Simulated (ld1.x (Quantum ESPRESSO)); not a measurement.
Transferability test, PAW potential for boron

boron (B), PAW, made with ld1.x (Quantum ESPRESSO) 7.5 (PBEsol, non-relativistic). Core [He], reference 2s2 2p1. Waves: 2s (bound): rcut 1.10, rcutus 1.20 bohr; 2s channel at -0.2 Ry: rcut 1.10, rcutus 1.20 bohr; 2p (bound): rcut 2.40, rcutus 2.80 bohr; 2p channel at 0.2 Ry: rcut 2.40, rcutus 2.80 bohr; 3d channel at 0.25 Ry: rcut 2.15, rcutus 2.60 bohr; 3d channel at 1.5 Ry: rcut 2.15, rcutus 2.60 bohr. Local part: all-electron potential smoothed inside 1.25 bohr (lloc = -2). Core correction: Bessel-smoothed model core, default radius (core density twice the valence density). Augmentation charge: BESSEL, radius 1.05 bohr.

Energies are relative to the spin-unpolarised reference configuration 2s2 2p1; without spin polarisation the order of configurations can differ from experiment. Not all tests gave a result: test run stopped at test 6 of 7 (negative rho), 1 before it not solved. Left out of the table: 2s2 2p0.5 (pseudo-atom not self-consistent, printed error -13.0 eV). The frozen-core shift is the all-electron ΔE with the core orbitals held at their reference shape minus the fully relaxed ΔE.

Its overlap operator is not positive definite in a basis up to 400 Ry (lowest eigenvalue p -0.22), so the file is unfit for use: the generalised eigenproblem breaks down once the basis is large enough, and its test numbers describe a broken file.

```csv
valence configuration,charge,ΔE all-electron (eV),error AE − PS (meV),frozen-core shift (meV)
2s2 2p0,+1,8.142,+35,+0.5
2s1 2p0,+2,33.396,+21,+7.3
2s0 2p3,0,11.644,-3.2,+1.6
2s2 2p1.3,-0.3,-0.725,-2.7,0.0
```

The ghost test of this file was not conclusive.

Time and hardware: the calculation behind this took 3.7 s of wall time on one thread (processor not recorded).
